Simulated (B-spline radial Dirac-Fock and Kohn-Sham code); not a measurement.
Calculated with an atomic code on a B-spline grid, using Dirac-Fock ΔSCF + Breit + QED. Free neutral atoms.

Task: Order these X-ray lines by photon energy, lowest first.
A. Nb Lγ2
B. Lr Mα2
C. Sn Lη
D. Nb Lα2
E. Te Lγ2
F. Ra Mβ

Result: D (2164.6 eV), A (2667.4 eV), F (2963.4 eV), C (3269.7 eV), B (4199.3 eV), E (4816.5 eV).
